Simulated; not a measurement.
BBrH$_{4}$O$_{2}$Si (`OB(Br)O[SiH3]`). Total charge 0; spin multiplicity 1.

Cartesian coordinates in Å:
```
O 1.272 0.215 2.053
B 0.496 0.405 0.969
Br -0.311 2.165 0.658
O 0.275 -0.597 0.109
Si -0.593 -0.749 -1.296
H 1.364 0.997 2.601
H -0.068 0.189 -2.317
H -0.408 -2.149 -1.739
H -2.027 -0.475 -1.036
```

Q: What are the harmonic wavenumbers in cm⁻¹ at PBE0-D4/def2-TZVP (finite differences of forces, unscaled)? (Estimate.)

A: The calculation gave: 77, 86, 105, 306, 346, 500, 543, 563, 721, 727, 821, 948, 955, 967, 1052, 1231, 1509, 2245, 2251, 2262, 3905.

Q: Is this a minimum?

A: Yes, all 21 modes are real.

Q: Give the ideal-gas thermochemistry at 298.15 K and 1 bar (rigid rotor, harmonic oscillator; point group Cs, symmetry number 1).

A: Zero-point energy 132.3 kJ/mol; H(298) − E = 153.0 kJ/mol; entropy 359.9 J/(mol·K), of which translation 171.7, rotation 118.8, vibration 69.3; G(298) − E = 45.7 kJ/mol. Modes under 100 cm⁻¹ are hindered rotations or soft bends, so the harmonic entropy is rough.

Q: And at 400, 500, 600, 800 and 1000 K?

A: 
| T (K) | H − E (kJ/mol) | S (J/mol/K) | G − E (kJ/mol) |
| --- | --- | --- | --- |
| 400 | 164.5 | 392.9 | 7.3 |
| 500 | 177.4 | 421.6 | -33.4 |
| 600 | 191.6 | 447.4 | -76.9 |
| 800 | 222.6 | 492.0 | -171.0 |
| 1000 | 256.3 | 529.5 | -273.2 |

Wall-clock times of runs on this molecule (9 atoms): PBE0-D4/def2-TZVP relaxation, 32 s; PBE0-D4/def2-TZVP vibrational analysis, 67 s. They ran on one NVIDIA H100 GPU, with 2 threads of AMD EPYC 7R13. The hosts and some GPUs were shared, and the program was a development build.
